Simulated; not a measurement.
Q: Coherent X-ray form factor from a spherical all-electron density. Calculated with a radial shooting solver on a logarithmic mesh with Libxc functionals: scalar-relativistic Kohn-Sham, PBEsol, spin-polarised, spherical densities, finite nucleus; Fermi nuclear charge, rms radius of each element as measured or else 0.836 A^(1/3) + 0.57 fm.

| sin(theta)/lambda (1/angstrom) | f0 (electrons) |
|---|---|
| 0.05 | 68.854 |
| 0.1 | 68.418 |
| 0.15 | 67.705 |
| 0.2 | 66.730 |
| 0.25 | 65.517 |
| 0.3 | 64.092 |
| 0.4 | 60.735 |
| 0.5 | 56.921 |
| 0.6 | 52.903 |
| 0.8 | 45.059 |
| 1 | 38.229 |
| 1.25 | 31.419 |
| 1.5 | 26.185 |
| 2 | 19.056 |

The species is in the configuration that NIST lists as its ground one. Which atom or ion scatters so?

A: The berkelium ion Bk28+, [Xe] 4f14 5d1. Extrapolating in s^2 from the first two rows gives f0(0) = 69.0, near the electron count 69; among species with that count, the fall with angle is slower the higher Z, and the table is that of Z = 97; from so few rows the species is fixed only to a neighbour or two.

The calculation behind this took 0.29 s of wall time on one thread (processor not recorded).
